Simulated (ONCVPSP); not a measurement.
**What the settings do to the ONCV potential of Am**

Base potential:

```
Element                 : americium
Generator               : ONCVPSP 4.0.1
Type                    : optimised norm-conserving Vanderbilt (ONCV)
Functional              : LDA (Perdew-Zunger)
Relativity              : scalar-relativistic
Frozen core             : [Xe] 4f14 5d10 5f6
Valence charge          : 11
Reference configuration : 6s2 6p6 6d1 7s2
Partial waves           : 6s+7s: rc 2.10 bohr, ncon 4, nbas 7, qcut 5.1 1/bohr, 2 projectors; 6p: rc 1.85 bohr, ncon 3, nbas 7, qcut 4.8 1/bohr, 2 projectors, debl 1.1 Ha; 6d: rc 3.60 bohr, ncon 4, nbas 7, qcut 5.1 1/bohr, 2 projectors, debl 2.2 Ha
Local potential         : polynomial inside 1.50 bohr (lpopt 5, dvloc0 0 Ha)
Core correction         : Teter function, fcfact 4.75, rcfact 1.5
```

All-electron outer shells of the reference configuration (LDA (Perdew-Zunger), scalar-relativistic, ld1.x):

| shell | level (eV) | outermost node (bohr) | outermost maximum (bohr) |
| --- | --- | --- | --- |
| 6s | -54.25 | 0.73 | 1.26 |
| 6p | -25.48 | 0.83 | 1.50 |
| 5f | -6.12 | 0.41 | 0.95 |
| 7s | -4.63 | 1.64 | 3.27 |
| 6d | -2.27 | 1.00 | 2.30 |

Cutoffs, loose and tight: the cutoffs (Ha) at which the residual kinetic energy of the hardest occupied pseudo-wave falls to 1 and 0.1 mHa per electron. They do not see the model core or the augmentation charge, which bear on the density cutoff. Test errors are all-electron minus pseudo excitation energies from the reference, over the configurations 6s2 6p6 6d1 7s1; 6s2 6p6 6d1 7s0; 6s2 6p6 6d0 7s0; 6s2 6p6 6d1 7s0 7p2. A dash means not determined; rows that change the core or the reference have their own tests. The largest error is taken over the tests solved by every variant that gives reliable tests at all: 6s2 6p6 6d1 7s0; 6s2 6p6 6d1 7s0 7p2; 6s2 6p6 6d1 7s1.

A true bound ghost makes a file unfit for plane-wave use even where its test errors are small: the radial tests pick states by their node count and pass the ghost by.

```tsv
change	outcome	cutoff, loose	cutoff, tight	bound ghosts	GHOST(+) flags above zero	largest test error (meV)
base	generated	12 Ha	47 Ha	none	s, p	-11
s: qcut 3.1	generated	25 Ha	47 Ha	none	p	-17
s: qcut 3.7	generated	22 Ha	47 Ha	none	s, p	-16
s: qcut 4.3	generated	12 Ha	47 Ha	none	s, p	-14
s: qcut 4.7	generated	12 Ha	47 Ha	none	s, p	-12
s: qcut 5.4	generated	12 Ha	47 Ha	none	s, p	-11
s: qcut 5.9	generated	13 Ha	47 Ha	none	s, p	-9.4
s: qcut 6.6	generated	14 Ha	47 Ha	s	p	-8.8
s: qcut 7.1	failed: oncvpsp: lschvkbb ERROR 2 0 100	–	–	–	–	–
s: qcut 7.7	failed: ERROR pspot: first pseudo wave function has node, program will stop	–	–	–	–	–
```

Reading the sweep of the qcut of the s channel (base included, trends over the rows without a ghost): The loose cutoff is not monotonic: lowest 12 Ha at 4.3 1/bohr, highest 25 Ha at 3.1 1/bohr. Bound ghosts are found at 6.6 1/bohr. The generation fails at 7.1, 7.7 1/bohr.

Run times: 10 timed runs behind this (2 unconverged or failed) lasted 0.35 to 6.4 s of wall time each (median 6.2 s), on one thread (processor not recorded).
